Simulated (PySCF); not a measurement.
Static polarisabilities and like-pair C6 coefficients by linear response at B3LYP/def2-SVPD (PySCF, frozen core in the response, non-relativistic, gas phase), PBE0-D3(BJ)/def2-SVP geometries, one conformer each; atomic units unless stated. Spin–orbit coupling is left out although an atom past zinc is present.

| label | species | α | C6 |
| --- | --- | --- | --- |
| P | `Br[C@@H]1C[C@H]2C[C@@H]1C2` | 87.7 | 3193 |
| Q | `[C@H]1(C=C[C@@]1(Br)C)C` | 92.6 | 3390 |
| R | `C=C(Br)C(=C)CC` | 97.9 | 3561 |
| S | `C[C@@]1(Br)C[C@H]2C[C@H]21` | 89.1 | 3249 |
| T | `C1[C@H]2CC[C@@H]1[C@H]2Br` | 87.8 | 3199 |
| U | `CC[Si@@H](Cl)OC` | 81.4 | 2725 |

Question: Estimate the unlike-pair coefficients by the rule C6(AB) = 2·C6(AA)·C6(BB) / [C6(AA)·αB/αA + C6(BB)·αA/αB], and compare with the geometric mean, for PQ, PS, PT, PU, QS, QT, RS and RT.

Answer: 
```
pair  combination rule  geometric mean  ratio
  PQ              3289            3290  1.000
  PS              3221            3221  1.000
  PT              3196            3196  1.000
  PU              2950            2950  1.000
  QS              3318            3319  1.000
  QT              3292            3293  1.000
  RS              3398            3402  0.999
  RT              3370            3375  0.998
```

The rule is exact for one-pole polarisabilities and never exceeds the geometric mean; the two meet where both partners have the same effective excitation energy. These unlike-pair values are estimates, not computed integrals.

Cost: 6 timed runs behind this (TDDFT B3LYP/def2-SVPD; inputs of 15 to 16 atoms) took 41 s to 1.8 min of wall time each (median 57 s), on one thread of AMD EPYC 9B14 or Intel Xeon Platinum 8259CL (where recorded). Some hosts were shared, so the times are rough.
